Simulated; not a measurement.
Molecule: C4H5GeO (charge 0, doublet). It need not be the lowest isomer of its formula. 
Geometry from a B3LYP-D3(BJ)/def2-TZVP optimisation:
SMILES: c1o[c]([GeH3])c[c]1
```xyz
11

Ge     1.5016    -0.0882     0.0458
C     -0.4242     0.1533    -0.0391
C     -1.2000     1.2537    -0.2780
C     -2.5312     0.7765    -0.2053
C     -2.5301    -0.5419     0.0637
O     -1.2244    -0.9472     0.1706
H      1.9547    -1.0987    -1.0196
H      1.9092    -0.5975     1.4372
H      2.1291     1.2867    -0.2231
H     -0.8528     2.2530    -0.4754
H     -3.2843    -1.2938     0.2031
```
Charge 0, spin multiplicity 2.

Basis-set convergence of Hartree-Fock and MP2 correlation energies (hartree) with the program. Valence correlation only, unless marked. UHF or UKS for open shells. Spin-orbit coupling is left out. Frozen are the shells of the preceding noble gas and the d and f shells that filled before the atom's block. Non-relativistic.

The UHF reference is spin-contaminated (<S^2> 0.35 over the pure value in the largest basis). 

```json
[
 {"basis": "cc-pVDZ", "functions": "122", "E(HF)": "-2304.47982", "E(corr, MP2)": "-0.74761"},
 {"basis": "cc-pVTZ", "functions": "263", "E(HF)": "-2304.61493", "E(corr, MP2)": "-0.92336"},
 {"basis": "cc-pVQZ", "functions": "493", "E(HF)": "-2304.63384", "E(corr, MP2)": "-0.98704"}
]
```

Extrapolating the two largest sets (X = 3 and 4) as X^-3: E(corr) = (64·(-0.98704) - 27·(-0.92336))/37 = -1.0335 Eh, an estimate of the basis-set limit. The largest set recovers 95.5 % of it, the smallest 72.3 %.
